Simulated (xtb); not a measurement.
C4H8OSi, SMILES OCCC#C[SiH3]. All values are semi-empirical tight-binding results from xtb (GFN2-xTB unless named), good for trends rather than for accurate numbers. Coordinates come from a GFN2-xTB optimisation. This is a generated structure with no PubChem entry under its InChIKey; it may be hypothetical. Other conformers were not sampled.

Optimised geometry:

Bonded distances (Å): O1–C2 1.406, O1–H7 0.964, C2–C3 1.537, C2–H8 1.093, C2–H9 1.100, C3–C4 1.448, C3–H10 1.096, C3–H11 1.094, C4–C5 1.205, C5–Si6 1.844, Si6–H12 1.465, Si6–H13 1.465, Si6–H14 1.466. Bond angles (°): C2–O1–H7 109.0, O1–C2–C3 112.4, O1–C2–H8 105.7, O1–C2–H9 110.9, C3–C2–H8 109.8, C3–C2–H9 109.5, H8–C2–H9 108.3, C2–C3–C4 111.0, C2–C3–H10 109.6, C2–C3–H11 109.2, C4–C3–H10 109.1, C4–C3–H11 109.6, H10–C3–H11 108.2, C3–C4–C5 179.1, C4–C5–Si6 179.7, C5–Si6–H12 108.4, C5–Si6–H13 108.3, C5–Si6–H14 108.3, H12–Si6–H13 110.7, H12–Si6–H14 110.5, H13–Si6–H14 110.5.

The geometry has at least one imaginary mode, so it is a saddle point at that level.

Computed properties:
```json
{
  "orbital_gap": "5.28 eV",
  "dipole_moment": "1.68 D",
  "static polarisability (D4 model)": "79.4 bohr³",
  "solvation energy, GFN2-xTB/ALPB(water)": "-4.1 kcal/mol",
  "solvation energy, GFN2-xTB/ALPB(benzene)": "-5.2 kcal/mol"
}
```

Question: Give the atomic charges and the Wiberg bond orders between heavy atoms. (The exact figures need the calculation; the answer reports its results.)

Answer: charges (e) O1 -0.44, C2 0.09, C3 -0.05, C4 -0.03, C5 -0.15, Si6 0.45, H7 0.29, H8 0.05, H9 0.02, H10 0.05, H11 0.06, H12 -0.11, H13 -0.11, H14 -0.11. Bond orders O1–C2 1.00, C2–C3 0.97, C3–C4 1.05, C4–C5 2.82, C5–Si6 0.95.
